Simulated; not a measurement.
One start relaxed at several levels (unnamed code in def2-TZVP with def2 ECPs; the program runs unrestricted): SnBr2, multiplicity 3.

```xyz
3

Sn     0.0120     0.0064     1.0760
Br     0.9729     1.6682    -0.5322
Br    -0.9848    -1.6746    -0.5438
```
Charge 0, spin multiplicity 3.

Bonds are judged by distance (1.2 times the sum of covalent radii, 1.32 for bridging hydrogen, 1.5 where pieces are held stiffly; atoms across a flat four-ring of two O, N, S or halogen bridges, and doubly bridged s-block atoms, are not joined).

The multiplicity alone is fixed; the levels may sit in different spatial states.

```json
[
 {"level": "PBE", "first stationary point": "minimum", "lowering from it (kcal/mol)": "0.0", "final structure": "same bonds, bent, 122°", "point group": "C2v", "Br–Sn bonds (Å)": "2.543", "lowest mode (cm⁻¹)": "49", "rough cost (core-s, shared machine)": "100"},
 {"level": "r2SCAN", "first stationary point": "minimum", "lowering from it (kcal/mol)": "0.0", "final structure": "same bonds, bent, 120°", "point group": "C2v", "Br–Sn bonds (Å)": "2.507", "lowest mode (cm⁻¹)": "54", "rough cost (core-s, shared machine)": "300"},
 {"level": "B3LYP (VWN5)", "first stationary point": "minimum", "lowering from it (kcal/mol)": "0.0", "final structure": "same bonds, bent, 122°", "point group": "C2v", "Br–Sn bonds (Å)": "2.551", "lowest mode (cm⁻¹)": "50", "rough cost (core-s, shared machine)": "200"},
 {"level": "PBE0", "first stationary point": "minimum", "lowering from it (kcal/mol)": "0.0", "final structure": "same bonds, bent, 121°", "point group": "C2v", "Br–Sn bonds (Å)": "2.503", "lowest mode (cm⁻¹)": "55", "rough cost (core-s, shared machine)": "300"}
]
```

Spin–orbit coupling is left out, which matters for heavy atoms.
PBE: At this level the state lies 58.1 kcal/mol above the end found at multiplicity 1.
PBE: At the end point <S²> = 2.00.
r2SCAN: At this level the state lies 55.9 kcal/mol above the end found at multiplicity 1.
r2SCAN, B3LYP (VWN5), PBE0: At the end point <S²> = 2.01.
B3LYP (VWN5): At this level the state lies 59.4 kcal/mol above the end found at multiplicity 1.
PBE0: At this level the state lies 56.8 kcal/mol above the end found at multiplicity 1.
